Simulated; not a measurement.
Results of a calculation; reference values are marked as such.
Question: These are the eigenvalues of the occupied orbitals of an atom or ion with whole-number occupations (eV). Level of theory: Dirac Kohn-Sham, BLYP, spin-unpolarised, spherical densities, finite nucleus; Fermi nuclear charge, rms radius of each element as measured or else 0.836 A^(1/3) + 0.57 fm (a radial shooting solver on a logarithmic mesh with Libxc functionals).

1s1/2: -131737.4
2s1/2: -25134.81
2p1/2: -24316.22
2p3/2: -19319.01
3s1/2: -6471.784
3p1/2: -6090.640
3p3/2: -4923.331
3d3/2: -4318.168
3d5/2: -4088.765
4s1/2: -1718.926
4p1/2: -1542.811
4p3/2: -1230.384
4d3/2: -950.2023
4d5/2: -893.8498
4f5/2: -524.7760
4f7/2: -509.4442
5s1/2: -411.4751
5p1/2: -340.0446
5p3/2: -261.3272
5d3/2: -156.3159
5d5/2: -144.5764
6s1/2: -81.4325
6p1/2: -60.0764
6p3/2: -47.1266
5f5/2: -31.9311
5f7/2: -30.3649

Which element is it, and in what charge state? The configuration may be excited. Open shells, if any, fill j = l - 1/2 first.

Answer: Z = 97, berkelium, charge +3: Bk3+ in [Rn] 5f8. The list shows which subshells hold electrons but not how many an open one holds; the 1s level, -4841.3 hartree, gives Z - s = 98.4 by -(Z - s)^2/2, which with screening and relativity narrows Z to a few neighbours, and the depths of the outer levels then fix element, charge and occupations together.

Time and hardware: the calculation behind this took 0.26 s on one thread (processor not recorded).
